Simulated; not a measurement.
Input (B3LYP-D3(BJ)/def2-TZVP):

Input:
```yaml
crystal:
  periodic: [false, false, false]
  atoms:
    - {symbol: C, position_ang: [1.59951538, 0.15149275, -0.15366794]}
    - {symbol: C, position_ang: [0.25502399, 0.08284761, 0.01213456]}
    - {symbol: C, position_ang: [-0.90220123, 0.56822586, 0.49468196]}
    - {symbol: C, position_ang: [-0.99828104, -0.69723888, -0.28027633]}
    - {symbol: H, position_ang: [2.13384734, -0.60624271, -0.70954776]}
    - {symbol: H, position_ang: [2.16889767, 0.96951352, 0.26855711]}
    - {symbol: H, position_ang: [-1.43781327, 1.31903454, 1.04643692]}
    - {symbol: H, position_ang: [-1.17571018, -1.63546410, 0.24500137]}
    - {symbol: H, position_ang: [-1.41356413, -0.67880528, -1.28768116]}
basis:
  gaussian:
    orbitals: def2-TZVP
hamiltonian:
  xc: b3lyp
  dispersion: d3bj
magnetization: {spin_polarized: true, initial_magnetization: 1}
phonons: {temperatures: {t_min: 298.15, t_max: 298.15, t_step: 100}}
```

Output:

```
Functional definition: B3LYP
integrals: 0.05 GiB planned
940 factors; their error is unknown
mean field: 0.73 GiB planned
mean field evaluation 1: about -4219.0416 eV, gradient 4.2e1 eV
mean field evaluation 2: about -4214.4587 eV, gradient 5.1e1 eV
mean field evaluation 4: about -4227.5681 eV, gradient 3.5e0 eV
mean field evaluation 8: about -4227.6243 eV, gradient 1.5e-1 eV
mean field evaluation 16: about -4227.6107 eV, gradient 6.1e-4 eV
mean field -4227.61070740 eV, -155.3618279197 hartree, gradient 5.5e-5 eV, S^2 0.775911; 0 other end points of the search recorded, 0 dependent functions left out
the calculation of the forces begins
reference -4227.61095747 eV, -155.3618371094 hartree; 15, 14 occupied and 139, 140 virtual orbitals, 940 factors
these checks for a lower state are left out or cut short: stability, starts, cluster_reference, orbital_swaps, neighbouring_geometries, increment
integrals: 0.05 GiB planned
940 factors; their error is unknown
mean field: 0.73 GiB planned
mean field -4227.61052453 eV, -155.3618211991 hartree, gradient 2.0e-6 eV, S^2 0.775905; 0 other end points of the search recorded, 0 dependent functions left out
the calculation of the forces begins
reference -4227.61077460 eV, -155.3618303890 hartree; 15, 14 occupied and 139, 140 virtual orbitals, 940 factors
these checks for a lower state are left out or cut short: stability, starts, cluster_reference, orbital_swaps, neighbouring_geometries, increment
integrals: 0.05 GiB planned
940 factors; their error is unknown
mean field: 0.73 GiB planned
mean field evaluation 32: about -4227.6101 eV, gradient 3.6e-1 eV
mean field -4227.61050993 eV, -155.3618206625 hartree, gradient 2.1e-6 eV, S^2 0.775918; 0 other end points of the search recorded, 0 dependent functions left out
the calculation of the forces begins
reference -4227.61075999 eV, -155.3618298523 hartree; 15, 14 occupied and 139, 140 virtual orbitals, 940 factors
these checks for a lower state are left out or cut short: stability, starts, cluster_reference, orbital_swaps, neighbouring_geometries, increment
integrals: 0.05 GiB planned
940 factors; their error is unknown
mean field: 0.73 GiB planned
mean field -4227.61063049 eV, -155.3618250930 hartree, gradient 1.7e-6 eV, S^2 0.776056; 0 other end points of the search recorded, 0 dependent functions left out
the calculation of the forces begins
reference -4227.61088053 eV, -155.3618342819 hartree; 15, 14 occupied and 139, 140 virtual orbitals, 940 factors
these checks for a lower state are left out or cut short: stability, starts, cluster_reference, orbital_swaps, neighbouring_geometries, increment
integrals: 0.05 GiB planned
940 factors; their error is unknown
mean field: 0.73 GiB planned
mean field -4227.61055196 eV, -155.3618222072 hartree, gradient 2.0e-6 eV, S^2 0.775766; 0 other end points of the search recorded, 0 dependent functions left out
the calculation of the forces begins
reference -4227.61080205 eV, -155.3618313980 hartree; 15, 14 occupied and 139, 140 virtual orbitals, 940 factors
these checks for a lower state are left out or cut short: stability, starts, cluster_reference, orbital_swaps, neighbouring_geometries, increment
integrals: 0.05 GiB planned
940 factors; their error is unknown
mean field: 0.73 GiB planned
mean field -4227.61061251 eV, -155.3618244325 hartree, gradient 1.7e-6 eV, S^2 0.775871; 0 other end points of the search recorded, 0 dependent functions left out
the calculation of the forces begins
reference -4227.61086258 eV, -155.3618336221 hartree; 15, 14 occupied and 139, 140 virtual orbitals, 940 factors
these checks for a lower state are left out or cut short: stability, starts, cluster_reference, orbital_swaps, neighbouring_geometries, increment
integrals: 0.05 GiB planned
[...]
these checks for a lower state are left out or cut short: stability, starts, cluster_reference, orbital_swaps, neighbouring_geometries, increment
integrals: 0.05 GiB planned
940 factors; their error is unknown
mean field: 0.73 GiB planned
mean field -4227.61063130 eV, -155.3618251229 hartree, gradient 2.1e-6 eV, S^2 0.775914; 0 other end points of the search recorded, 0 dependent functions left out
the calculation of the forces begins
reference -4227.61088143 eV, -155.3618343151 hartree; 15, 14 occupied and 139, 140 virtual orbitals, 940 factors
these checks for a lower state are left out or cut short: stability, starts, cluster_reference, orbital_swaps, neighbouring_geometries, increment
integrals: 0.05 GiB planned
940 factors; their error is unknown
mean field: 0.73 GiB planned
mean field -4227.61061848 eV, -155.3618246518 hartree, gradient 2.1e-6 eV, S^2 0.775908; 0 other end points of the search recorded, 0 dependent functions left out
the calculation of the forces begins
reference -4227.61086848 eV, -155.3618338392 hartree; 15, 14 occupied and 139, 140 virtual orbitals, 940 factors
these checks for a lower state are left out or cut short: stability, starts, cluster_reference, orbital_swaps, neighbouring_geometries, increment
integrals: 0.05 GiB planned
940 factors; their error is unknown
mean field: 0.73 GiB planned
mean field evaluation 192: about -4227.6107 eV, gradient 5.8e-3 eV
mean field -4227.61070295 eV, -155.3618277561 hartree, gradient 2.1e-6 eV, S^2 0.775916; 0 other end points of the search recorded, 0 dependent functions left out
the calculation of the forces begins
reference -4227.61095305 eV, -155.3618369470 hartree; 15, 14 occupied and 139, 140 virtual orbitals, 940 factors
these checks for a lower state are left out or cut short: stability, starts, cluster_reference, orbital_swaps, neighbouring_geometries, increment
integrals: 0.05 GiB planned
940 factors; their error is unknown
mean field: 0.73 GiB planned
mean field -4227.61066554 eV, -155.3618263810 hartree, gradient 2.1e-6 eV, S^2 0.775907; 0 other end points of the search recorded, 0 dependent functions left out
the calculation of the forces begins
reference -4227.61091558 eV, -155.3618355698 hartree; 15, 14 occupied and 139, 140 virtual orbitals, 940 factors
these checks for a lower state are left out or cut short: stability, starts, cluster_reference, orbital_swaps, neighbouring_geometries, increment
integrals: 0.05 GiB planned
940 factors; their error is unknown
mean field: 0.73 GiB planned
mean field -4227.61064551 eV, -155.3618256453 hartree, gradient 2.1e-6 eV, S^2 0.775915; 0 other end points of the search recorded, 0 dependent functions left out
the calculation of the forces begins
reference -4227.61089565 eV, -155.3618348375 hartree; 15, 14 occupied and 139, 140 virtual orbitals, 940 factors
these checks for a lower state are left out or cut short: stability, starts, cluster_reference, orbital_swaps, neighbouring_geometries, increment
integrals: 0.05 GiB planned
940 factors; their error is unknown
mean field: 0.73 GiB planned
mean field -4227.61059565 eV, -155.3618238128 hartree, gradient 2.1e-6 eV, S^2 0.775908; 0 other end points of the search recorded, 0 dependent functions left out
the calculation of the forces begins
reference -4227.61084565 eV, -155.3618330002 hartree; 15, 14 occupied and 139, 140 virtual orbitals, 940 factors
these checks for a lower state are left out or cut short: stability, starts, cluster_reference, orbital_swaps, neighbouring_geometries, increment
integrals: 0.05 GiB planned
940 factors; their error is unknown
mean field: 0.73 GiB planned
mean field evaluation 224: about -4227.6107 eV, gradient 2.1e-6 eV
mean field -4227.61067687 eV, -155.3618267974 hartree, gradient 2.1e-6 eV, S^2 0.775909; 0 other end points of the search recorded, 0 dependent functions left out
the calculation of the forces begins
reference -4227.61092694 eV, -155.3618359873 hartree; 15, 14 occupied and 139, 140 virtual orbitals, 940 factors
these checks for a lower state are left out or cut short: stability, starts, cluster_reference, orbital_swaps, neighbouring_geometries, increment
integrals: 0.05 GiB planned
940 factors; their error is unknown
mean field: 0.73 GiB planned
mean field -4227.61070026 eV, -155.3618276570 hartree, gradient 2.1e-6 eV, S^2 0.775914; 0 other end points of the search recorded, 0 dependent functions left out
the calculation of the forces begins
reference -4227.61095032 eV, -155.3618368468 hartree; 15, 14 occupied and 139, 140 virtual orbitals, 940 factors
these checks for a lower state are left out or cut short: stability, starts, cluster_reference, orbital_swaps, neighbouring_geometries, increment
integrals: 0.05 GiB planned
940 factors; their error is unknown
mean field: 0.73 GiB planned
mean field -4227.61067786 eV, -155.3618268339 hartree, gradient 2.1e-6 eV, S^2 0.775913; 0 other end points of the search recorded, 0 dependent functions left out
the calculation of the forces begins
reference -4227.61092790 eV, -155.3618360228 hartree; 15, 14 occupied and 139, 140 virtual orbitals, 940 factors
these checks for a lower state are left out or cut short: stability, starts, cluster_reference, orbital_swaps, neighbouring_geometries, increment
integrals: 0.05 GiB planned
940 factors; their error is unknown
mean field: 0.73 GiB planned
mean field -4227.61070977 eV, -155.3618280067 hartree, gradient 2.1e-6 eV, S^2 0.775910; 0 other end points of the search recorded, 0 dependent functions left out
the calculation of the forces begins
reference -4227.61095987 eV, -155.3618371974 hartree; 15, 14 occupied and 139, 140 virtual orbitals, 940 factors
these checks for a lower state are left out or cut short: stability, starts, cluster_reference, orbital_swaps, neighbouring_geometries, increment
integrals: 0.05 GiB planned
940 factors; their error is unknown
mean field: 0.73 GiB planned
mean field -4227.61060807 eV, -155.3618242691 hartree, gradient 2.1e-6 eV, S^2 0.775916; 0 other end points of the search recorded, 0 dependent functions left out
the calculation of the forces begins
reference -4227.61085806 eV, -155.3618334562 hartree; 15, 14 occupied and 139, 140 virtual orbitals, 940 factors
these checks for a lower state are left out or cut short: stability, starts, cluster_reference, orbital_swaps, neighbouring_geometries, increment
integrals: 0.05 GiB planned
940 factors; their error is unknown
mean field: 0.73 GiB planned
mean field evaluation 256: about -4227.6107 eV, gradient 3.4e-4 eV
mean field -4227.61065107 eV, -155.3618258493 hartree, gradient 2.1e-6 eV, S^2 0.775906; 0 other end points of the search recorded, 0 dependent functions left out
the calculation of the forces begins
reference -4227.61090121 eV, -155.3618350419 hartree; 15, 14 occupied and 139, 140 virtual orbitals, 940 factors
these checks for a lower state are left out or cut short: stability, starts, cluster_reference, orbital_swaps, neighbouring_geometries, increment
integrals: 0.05 GiB planned
940 factors; their error is unknown
mean field: 0.73 GiB planned
mean field -4227.61067162 eV, -155.3618266046 hartree, gradient 2.1e-6 eV, S^2 0.775912; 0 other end points of the search recorded, 0 dependent functions left out
the calculation of the forces begins
reference -4227.61092170 eV, -155.3618357947 hartree; 15, 14 occupied and 139, 140 virtual orbitals, 940 factors
these checks for a lower state are left out or cut short: stability, starts, cluster_reference, orbital_swaps, neighbouring_geometries, increment
integrals: 0.05 GiB planned
940 factors; their error is unknown
mean field: 0.73 GiB planned
mean field -4227.61067086 eV, -155.3618265767 hartree, gradient 2.1e-6 eV, S^2 0.775911; 0 other end points of the search recorded, 0 dependent functions left out
the calculation of the forces begins
reference -4227.61092092 eV, -155.3618357662 hartree; 15, 14 occupied and 139, 140 virtual orbitals, 940 factors
Total energy: -4227.86668997 eV, -155.3712351053 hartree
Atom 0 at     1.599515     0.151493    -0.153668 Å, force    -0.000696     0.000812     0.000615 eV/Å
Atom 1 at     0.255024     0.082848     0.012135 Å, force    -0.000228    -0.001542    -0.000927 eV/Å
Atom 2 at    -0.902201     0.568226     0.494682 Å, force    -0.000621     0.000370     0.000327 eV/Å
Atom 3 at    -0.998281    -0.697239    -0.280276 Å, force     0.000302     0.001475     0.000874 eV/Å
Atom 4 at     2.133847    -0.606243    -0.709548 Å, force     0.000387    -0.000178    -0.000171 eV/Å
Atom 5 at     2.168898     0.969514     0.268557 Å, force     0.000129    -0.000105    -0.000086 eV/Å
Atom 6 at    -1.437813     1.319035     1.046437 Å, force     0.000475     0.000217     0.000062 eV/Å
Atom 7 at    -1.175710    -1.635464     0.245001 Å, force     0.000143    -0.000594    -0.000235 eV/Å
Atom 8 at    -1.413564    -0.678805    -1.287681 Å, force     0.000109    -0.000455    -0.000458 eV/Å
Dipole moment:    -0.028938     0.037890     0.028141 e Å
Vibrations: 311.90 350.88 439.45 558.97 726.57 804.20 898.80 984.04 1033.76 1036.03 1075.37 1118.56 1194.11 1461.05 1496.04 1605.22 3038.28 3096.52 3144.27 3235.67 3272.15 cm⁻¹, zero-point energy 1.914430 eV
```

It need not be the lowest isomer of its formula.
